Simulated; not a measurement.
Input (MP2/def2-TZVP):

Input:
```yaml
crystal:
  periodic: [false, false, false]
  atoms:
    - {symbol: Zr, position_ang: [0.00177991, 0.00247453, -0.04397706]}
    - {symbol: H, position_ang: [1.53398685, -0.06285687, 0.94231603]}
    - {symbol: H, position_ang: [-1.60518343, -0.03612437, 0.81676637]}
basis:
  gaussian:
    orbitals: def2-TZVP
magnetization: {spin_polarized: false}
correlation: {method: mp2, electrons: outside_noble_gas}
relax: {f_tol: 0.003, max_steps: 100}
```

Output:

```
Functional definition: HF
these checks for a lower state are left out or cut short: cluster_reference
integrals: 0.01 GiB planned
490 factors; integrals over basis functions are off by at most 1.3e-4 eV
mean field: 0.07 GiB planned
mean field evaluation 1: about -1292.7443 eV, gradient 1.7e1 eV
mean field evaluation 2: about -1292.7443 eV, gradient 1.7e1 eV
mean field evaluation 4: about -1294.1801 eV, gradient 1.9e0 eV
mean field evaluation 8: about -1294.2181 eV, gradient 1.6e-1 eV
mean field evaluation 16: about -1290.7031 eV, gradient 8.7e0 eV
mean field evaluation 32: about -1294.2193 eV, gradient 9.1e-6 eV
mean field evaluation 64: about -1293.4332 eV, gradient 6.6e-2 eV
mean field -1294.21933832 eV, -47.5616834301 hartree, gradient 2.7e-6 eV, S^2 0.000000; 8 other end points of the search recorded, 0 dependent functions left out; unrestricted orbitals would lower it
4 core orbitals not correlated
reference -1294.21933832 eV, -47.5616834301 hartree; 3, 3 occupied and 45, 45 virtual orbitals, 490 factors
densities: 0.06 GiB planned
second order -2.39633553 eV of doubles, -0.00000000 eV of singles
the calculation of the forces begins
relax step   1: F+E_penalty+E_count = -1296.61567386 eV  Δ(F+E_penalty+E_count) = +0.000e0 eV  max|allowed force component| = 8.780e-2 eV/Å  Δτ_max = 0.0000 Å  (328 SCF iters, accepted)
these checks for a lower state are left out or cut short: starts, cluster_reference, orbital_swaps, neighbouring_geometries, increment
integrals: 0.01 GiB planned
490 factors; integrals over basis functions are off by at most 1.3e-4 eV
mean field: 0.07 GiB planned
mean field evaluation 96: about -1294.2278 eV, gradient 2.2e-6 eV
mean field -1294.22783326 eV, -47.5619956131 hartree, gradient 2.2e-6 eV, S^2 0.000000; 0 other end points of the search recorded, 0 dependent functions left out; unrestricted orbitals would lower it
4 core orbitals not correlated
reference -1294.22783326 eV, -47.5619956131 hartree; 3, 3 occupied and 45, 45 virtual orbitals, 490 factors
densities: 0.06 GiB planned
second order -2.37858677 eV of doubles, -0.00000000 eV of singles
the calculation of the forces begins
relax step   2: F+E_penalty+E_count = -1296.60642003 eV  Δ(F+E_penalty+E_count) = +9.254e-3 eV  max|allowed force component| = 1.956e-1 eV/Å  Δτ_max = 0.0957 Å  (46 SCF iters, rejected (line search))
these checks for a lower state are left out or cut short: starts, cluster_reference, orbital_swaps, neighbouring_geometries, increment
integrals: 0.01 GiB planned
490 factors; integrals over basis functions are off by at most 1.3e-4 eV
mean field: 0.07 GiB planned
mean field -1294.23078428 eV, -47.5621040611 hartree, gradient 2.3e-6 eV, S^2 0.000000; 0 other end points of the search recorded, 0 dependent functions left out; unrestricted orbitals would lower it
4 core orbitals not correlated
reference -1294.23078428 eV, -47.5621040611 hartree; 3, 3 occupied and 45, 45 virtual orbitals, 490 factors
densities: 0.06 GiB planned
second order -2.38981513 eV of doubles, -0.00000000 eV of singles
the calculation of the forces begins
relax step   3: F+E_penalty+E_count = -1296.62059941 eV  Δ(F+E_penalty+E_count) = -4.926e-3 eV  max|allowed force component| = 2.924e-2 eV/Å  Δτ_max = 0.0358 Å  (46 SCF iters, accepted)
these checks for a lower state are left out or cut short: starts, cluster_reference, orbital_swaps, neighbouring_geometries, increment
integrals: 0.01 GiB planned
490 factors; integrals over basis functions are off by at most 1.3e-4 eV
mean field: 0.07 GiB planned
mean field -1294.22996330 eV, -47.5620738906 hartree, gradient 1.3e-6 eV, S^2 0.000000; 0 other end points of the search recorded, 0 dependent functions left out; unrestricted orbitals would lower it
4 core orbitals not correlated
reference -1294.22996330 eV, -47.5620738906 hartree; 3, 3 occupied and 45, 45 virtual orbitals, 490 factors
densities: 0.06 GiB planned
second order -2.39068605 eV of doubles, -0.00000000 eV of singles
the calculation of the forces begins
relax step   4: F+E_penalty+E_count = -1296.62064935 eV  Δ(F+E_penalty+E_count) = -4.994e-5 eV  max|allowed force component| = 9.392e-3 eV/Å  Δτ_max = 0.0035 Å  (39 SCF iters, accepted)
these checks for a lower state are left out or cut short: starts, cluster_reference, orbital_swaps, neighbouring_geometries, increment
integrals: 0.01 GiB planned
490 factors; integrals over basis functions are off by at most 1.3e-4 eV
mean field: 0.07 GiB planned
mean field -1294.23022671 eV, -47.5620835710 hartree, gradient 2.2e-6 eV, S^2 0.000000; 0 other end points of the search recorded, 0 dependent functions left out; unrestricted orbitals would lower it
4 core orbitals not correlated
reference -1294.23022671 eV, -47.5620835710 hartree; 3, 3 occupied and 45, 45 virtual orbitals, 490 factors
densities: 0.06 GiB planned
second order -2.39042834 eV of doubles, -0.00000000 eV of singles
the calculation of the forces begins
relax step   5: F+E_penalty+E_count = -1296.62065506 eV  Δ(F+E_penalty+E_count) = -5.712e-6 eV  max|allowed force component| = 8.692e-6 eV/Å  Δτ_max = 0.0007 Å  (37 SCF iters, accepted)
these checks for a lower state are left out or cut short: cluster_reference
integrals: 0.01 GiB planned
490 factors; integrals over basis functions are off by at most 1.3e-4 eV
mean field: 0.07 GiB planned
mean field evaluation 128: about -1294.2309 eV, gradient 3.2e-2 eV
mean field evaluation 160: about -1293.7354 eV, gradient 9.5e0 eV
mean field evaluation 192: about -1294.2066 eV, gradient 2.5e0 eV
mean field -1294.23022671 eV, -47.5620835710 hartree, gradient 2.2e-6 eV, S^2 0.000000; 9 other end points of the search recorded, 0 dependent functions left out; unrestricted orbitals would lower it
4 core orbitals not correlated
reference -1294.23022671 eV, -47.5620835710 hartree; 3, 3 occupied and 45, 45 virtual orbitals, 490 factors
densities: 0.06 GiB planned
second order -2.39042834 eV of doubles, -0.00000000 eV of singles
the calculation of the forces begins
mean field evaluation 224: about -1294.2309 eV, gradient 3.2e-2 eV
Total energy: -1296.62065506 eV, -47.6499301923 hartree
Atom 0 at     0.000510     0.000709    -0.012601 Å, force     0.000000     0.000000    -0.000009 eV/Å
Atom 1 at     1.567791    -0.062257     0.927955 Å, force     0.000000    -0.000000     0.000004 eV/Å
Atom 2 at    -1.637718    -0.034959     0.799752 Å, force    -0.000000    -0.000000     0.000004 eV/Å
Dipole moment:     0.013753     0.019120    -0.339802 e Å
Checks for a lower state left out: cluster_reference
```

This is an excited singlet: at this geometry the triplet lies 0.18 eV lower at CCSD(T)/CBS(def2-TZVPPD,def2-QZVPPD).
